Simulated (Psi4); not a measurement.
The aim was a calculation of Cl$_{3}$Fe, sextet, geometry from GFN2-xTB (such geometries of metal compounds can be far from the true shape) with MN15/pcseg-1 (Psi4 1.11).

The Psi4 input:
```
memory 20 MB

molecule {
0 6
Fe   -0.09061902   -0.36016981   -0.20402693
Cl    1.97242024   -0.04348847   -0.35061360
Cl   -0.67696321   -0.59021958    1.79126336
Cl   -1.15686324    1.18455599   -1.12860857
}

set {
  basis pcseg-1
  reference uks
}

energy('mn15')
print_variables()
```

The log (banner, timings and long lists left out):

```
Traceback (most recent call last):
  File "psi4", line 357, in <module>
  File "site-packages/psi4/driver/inputparser.py", line 702, in process_input
  File "__init__.py", line 208, in sub
  File "site-packages/psi4/driver/inputparser.py", line 258, in process_memory_command
  File "site-packages/psi4/driver/p4util/util.py", line 215, in set_memory
psi4.driver.p4util.exceptions.ValidationError: set_memory(): Requested 19.1 MiB (20.0 MB); minimum 250 MiB (263 MB). Please, sir, I want some more.
```

Problem. What went wrong, and how is it mended?

Solution. The memory is far too small. The program stops before any SCF cycle: `psi4.driver.p4util.exceptions.ValidationError: set_memory(): Requested 19.1 MiB (20.0 MB); minimum 250 MiB (263 MB). Please, sir, I want some more.`. Mend: memory 2 GB.
```diff
-memory 20 MB
+memory 2 GB
```
The mended run converges to -2644.15956 Eh.
